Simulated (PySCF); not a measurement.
furan-2-ylsilane (C4H6OSi), SMILES [SiH3]c1ccco1. Heavy atoms are numbered as in [SiH3:1][c:2]1[cH:3][cH:4][cH:5][o:6]1. Hydrogens are named by the atom that carries them.

The structure is a stationary point at ωB97X-D3(BJ)/def2-SVP.

All values below come from M06-2X/def2-TZVP (PySCF).

ESP charges are fitted to the potential on shells at 1.4 to 2.0 van der Waals radii. Atomic charges (e), one atom of each kind:

```json
[
 {"atom": "Si1 (SiH3)", "ESP fit": "0.02", "Mulliken": "0.23", "IAO": "0.66", "meta-Löwdin": "0.51", "Löwdin": "0.31"},
 {"atom": "C2", "ESP fit": "0.15", "Mulliken": "0.00", "IAO": "-0.13", "meta-Löwdin": "-0.08", "Löwdin": "-0.37"},
 {"atom": "C3 (CH)", "ESP fit": "-0.21", "Mulliken": "…", "IAO": "-0.20", "meta-Löwdin": "-0.17", "Löwdin": "-0.17"},
 {"atom": "C4 (CH)", "ESP fit": "-0.28", "Mulliken": "…", "IAO": "-0.23", "meta-Löwdin": "-0.19", "Löwdin": "-0.19"},
 {"atom": "C5 (CH)", "ESP fit": "-0.07", "Mulliken": "0.01", "IAO": "0.03", "meta-Löwdin": "0.06", "Löwdin": "-0.24"},
 {"atom": "O6", "ESP fit": "-0.14", "Mulliken": "-0.23", "IAO": "-0.25", "meta-Löwdin": "-0.25", "Löwdin": "0.33"},
 {"atom": "H on Si1", "ESP fit": "0.00", "Mulliken": "…", "IAO": "-0.13", "meta-Löwdin": "-0.09", "Löwdin": "-0.03"},
 {"atom": "H on C3", "ESP fit": "0.17", "Mulliken": "…", "IAO": "0.16", "meta-Löwdin": "0.13", "Löwdin": "0.15"},
 {"atom": "H on C4", "ESP fit": "0.20", "Mulliken": "0.15", "IAO": "0.16", "meta-Löwdin": "0.13", "Löwdin": "0.14"},
 {"atom": "H on C5", "ESP fit": "0.18", "Mulliken": "…", "IAO": "0.17", "meta-Löwdin": "0.14", "Löwdin": "0.14"}
]
```

**Question.** Fill in the missing entries. (Estimate from the structure and the level; the computed values follow.)

**Answer.** 
- C3 (CH), Mulliken: -0.19
- C4 (CH), Mulliken: -0.21
- H on Si1, Mulliken: -0.02
- H on C3, Mulliken: 0.16
- H on C5, Mulliken: 0.16

**Question.** Give the Mayer and Wiberg (Löwdin basis) orders of the bonds. (Estimate from the structure and the level; the computed values follow.)

**Answer.** 
| bond | Mayer | Wiberg |
|---|---|---|
| Si1–C2 | 0.98 | 1.12 |
| C2–C3 | 1.62 | 1.74 |
| C3–C4 | 1.25 | 1.40 |
| C4–C5 | 1.69 | 1.81 |
| C2–O6 | 1.04 | 1.49 |
| C5–O6 | 1.11 | 1.58 |
